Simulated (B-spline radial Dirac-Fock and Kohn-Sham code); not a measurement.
## Magnetic form factor of the 5d shell of Ac²⁰⁺

System: the Ac²⁰⁺ ion, configuration [Xe] 4f14 5d1.

Level of theory: Dirac-Fock densities; a radial finite-basis atomic code. ⟨j_K⟩ is the integral of the 5d radial density with the spherical Bessel function j_K(4πsr), s = sin θ/λ.

| s (Å⁻¹) | ⟨j0⟩ | ⟨j2⟩ | ⟨j4⟩ |
| --- | --- | --- | --- |
| 0 | 1.0000 | 0.0000 | 0.0000 |
| 0.1 | 0.9443 | 0.0220 | 0.0002 |
| 0.11 | 0.9329 | 0.0265 | 0.0002 |
| 0.13 | 0.9074 | 0.0364 | 0.0005 |
| 0.16 | 0.8626 | 0.0535 | 0.0011 |
| 0.18 | 0.8288 | 0.0662 | 0.0017 |
| 0.22 | 0.7537 | 0.0936 | 0.0035 |
| 0.25 | 0.6922 | 0.1152 | 0.0057 |
| 0.3 | 0.5838 | 0.1510 | 0.0109 |
| 0.35 | 0.4735 | 0.1839 | 0.0185 |
| 0.41 | 0.3464 | 0.2159 | 0.0308 |
| 0.49 | 0.1986 | 0.2408 | 0.0517 |
| 0.57 | 0.0860 | 0.2428 | 0.0755 |
| 0.68 | -0.0061 | 0.2127 | 0.1068 |
| 0.79 | -0.0363 | 0.1586 | 0.1284 |
| 0.94 | -0.0183 | 0.0785 | 0.1338 |
| 1.1 | 0.0216 | 0.0170 | 0.1115 |
| 1.3 | 0.0503 | -0.0112 | 0.0648 |
| 1.53 | 0.0451 | -0.0018 | 0.0193 |

Radial moments of the shell: ⟨r²⟩ = 0.7739, ⟨r⁴⟩ = 0.8364, ⟨r⁶⟩ = 1.166 in powers of bohr.

Values without a named source are computed, but for edge energies of neutral atoms, which are taken from tables.
